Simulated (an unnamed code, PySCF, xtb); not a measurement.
Reaction R1 → P1 + P2, each structure at its B3LYP-D3(BJ)/def2-TZVP stationary point, reached from a drawn start (curvature not checked).
R1, H9NOSi2 (SMILES O.[SiH3]N[SiH3]) (charge 0, multiplicity 1, Z-matrix in Å and degrees):
```
N
H 1 1.0133
Si 1 1.7434 2 114.29
Si 1 1.7434 2 114.28 3 -156.65
H 4 1.4782 1 108.69 2 -40.98
H 3 1.4782 1 108.68 2 40.89
H 4 1.4794 5 110.94 1 117.49
H 3 1.4794 6 110.94 1 -117.49
H 3 1.4841 6 108.69 8 -119.00
H 4 1.4841 5 108.69 7 119.00
H 1 2.1022 2 96.99 3 101.66
O 11 0.9700 1 174.68 2 179.51
H 12 0.9624 11 105.05 1 0.77
```
P1, H4OSi (SMILES O[SiH3]) (charge 0, multiplicity 1):
| atom | x (Å) | y (Å) | z (Å) |
|---|---|---|---|
| O | 1.1792 | -0.5065 | -0.0392 |
| Si | -0.3992 | -0.0191 | 0.0304 |
| H | 1.8607 | 0.1590 | -0.1480 |
| H | -0.9878 | -0.4364 | 1.3225 |
| H | -1.1603 | -0.6542 | -1.0684 |
| H | -0.4926 | 1.4571 | -0.0972 |
P2: H5NSi (SMILES N[SiH3]), charge 0, multiplicity 1.

```tsv
level	reaction energy (kcal/mol)	minus MP2/CBS(aug-cc-pV(T+d)Z, aug-cc-pV(Q+d)Z) + ΔCCSD(T)/aug-cc-pV(D+d)Z
GFN2-xTB	-12.62	-9.78
HF/aug-cc-pV(D+d)Z	-6.77	-3.93
PBE/def2-TZVPPD	-3.39	-0.55
PBE-D3(BJ)/def2-TZVPPD	-0.96	1.88
PBE-D4/def2-TZVPPD	-0.95	1.89
BLYP/def2-TZVPPD	-6.89	-4.04
revPBE-D3(BJ)/def2-TZVPPD	-0.58	2.26
r2SCAN/def2-TZVPPD	-3.51	-0.66
r2SCAN-D3(BJ)/def2-TZVPPD	-2.62	0.23
B97M-V/def2-TZVPPD	-4.13	-1.29
PBE0/def2-TZVPPD	-3.90	-1.06
BHLYP-D4/def2-TZVPPD	-3.36	-0.51
M06-2X/def2-TZVPPD	-2.89	-0.04
MP2/CBS(aug-cc-pV(T+d)Z, aug-cc-pV(Q+d)Z) + ΔCCSD(T)/aug-cc-pV(D+d)Z	-2.84	0.00
```

 The comparison column counts from a level with limits of its own.

P less R. No zero-point or thermal terms. One arrangement of each flexible species, with no search for the lowest. No counterpoise correction.

Cores are frozen in the correlated methods. CBS(a, b) extrapolates the correlation energy as X⁻³ and adds the Hartree–Fock energy of set b.

The values were computed with the unnamed code (Gaussian basis) for Hartree–Fock, density functionals and correlated methods; PySCF for M06-2X and the D3/D4 terms; xtb for the GFN methods. All values are computed, each at the level named.

The unnamed code is a quantum-chemistry and plane-wave program.
